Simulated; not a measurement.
All-electron atom: Og in [Rn] 5f14 6d10 7s1 7p6 6f1 (a chosen configuration; the ground configuration is not known).

Calculated with a radial shooting solver on a logarithmic mesh with Libxc functionals: scalar-relativistic Kohn-Sham, PBEsol, spin-unpolarised, spherical densities, finite nucleus; Fermi nuclear charge, rms radius 6.14 fm (estimated from 0.836 A^(1/3) + 0.57 fm).

Energy parts (hartree):
total: -54144.0113
kinetic: 75539.5730
electron-nucleus: -147728.1033
Hartree: 18788.6328
exchange-correlation: -744.1137

Orbitals (lengths in bohr, moments of r in powers of bohr; <r^-3> diverges for s and p1/2; r(90%) holds 90 % of the orbital's charge):
orbital  occ.  eigenvalue (hartree)       <r>    <1/r>    <r^-3>  r(90%)
1s          2             -8181.548  0.008804    217.2         -  0.0170
2s          2             -1713.289   0.03708    51.18         -  0.0591
2p          6             -1232.702   0.03876    33.78    150900  0.0640
3s          2             -465.9141   0.09763    17.89         -   0.145
3p          6             -338.6969    0.1092    13.26     40680   0.164
3d         10             -270.1002    0.1015    11.78      3267   0.157
4s          2             -137.4773    0.2082    7.768         -   0.298
4p          6             -96.42298    0.2386    6.066     12090   0.344
4d         10             -70.40595    0.2469    5.388     922.5   0.363
4f         14             -47.36397    0.2330    5.007     216.4   0.353
5s          2             -38.29887    0.4068    3.702         -   0.571
5p          6             -24.42176    0.4780    2.940      3607   0.675
5d         10             -14.73402    0.5352    2.520     248.0   0.768
5f         14              -6.03334    0.6110    2.114     45.72   0.908
6s          2              -8.49398    0.8023    1.742         -    1.12
6p          6              -4.45425    0.9987    1.334     840.3    1.41
6d         10              -1.65254     1.290    1.007     42.01    1.87
6f          1              -0.01549     17.02  0.06667  0.004209    23.8
7s          1              -1.32020     1.763   0.7388         -    2.50
7p          6              -0.50834     2.504   0.5033     111.8    3.62
7d          0              -0.07980     5.003   0.2545     1.955    7.93

The highest occupied level is 6f at -0.422 eV. The configuration is held as typed, so some empty levels lie below it. Summed over all electrons, <r^2> = 403.9 bohr^2, which gives a Langevin (diamagnetic) susceptibility term of -320 x 10^-6 cm^3/mol. The density falls to 0.001 e/bohr^3 at r = 4.49 bohr. The electron density at the nucleus is 7.172e+07 e/bohr^3 (large components only).

Time and hardware: the calculation behind this needed 0.32 s of wall time on one thread (processor not recorded).
